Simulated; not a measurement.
All-electron atom: Fr+ in [Rn].

All-electron calculation, scalar-relativistic Kohn-Sham, Slater X-alpha with alpha = 0.667, spin-unpolarised, spherical densities, finite nucleus; Fermi nuclear charge, rms radius 5.6951 fm. Program: a radial shooting solver on a logarithmic mesh with Libxc functionals.

Energy parts (eV):
total: -659246.08
kinetic: 758309.16
electron-nucleus: -1655580.06
Hartree: 249078.71
exchange: -11053.89

Orbitals (lengths in bohr, moments of r in powers of bohr; r(max) is where P^2 peaks):
orbital,occ.,eigenvalue (eV),r(max)
1s,2,-101234.6,0.008963
2s,2,-18525.80,0.05257
2p,6,-15675.24,0.04427
3s,2,-4572.135,0.1484
3p,6,-3768.381,0.1498
3d,10,-3007.246,0.1221
4s,2,-1107.837,0.3318
4p,6,-844.5807,0.3521
4d,10,-558.6168,0.3562
4f,14,-247.9661,0.3138
5s,2,-225.3185,0.7035
5p,6,-147.2648,0.7823
5d,10,-61.4594,0.9081
6s,2,-32.5836,1.577
6p,6,-16.2991,1.935

The highest occupied level is 6p at -16.299 eV. Summed over all electrons, <r^2> = 65.95 bohr^2, which gives a Langevin (diamagnetic) susceptibility term of -52.2 x 10^-6 cm^3/mol. The density falls to 0.001 e/bohr^3 at r = 4.23 bohr. The electron density at the nucleus is 4.439e+06 e/bohr^3 (large components only). For comparison, the ionisation energy in NIST's Atomic Spectra Database is 22 eV (semi-empirical). In exact Kohn-Sham theory the highest level is minus the ionisation energy, but local and semilocal functionals leave it too shallow, through self-interaction and a potential that decays too fast; potentials with the right tail come closer.

Beside tabulated values, note that scalar-relativistic runs lack spin-orbit coupling.

The run behind this took 0.19 s on one thread (processor not recorded).
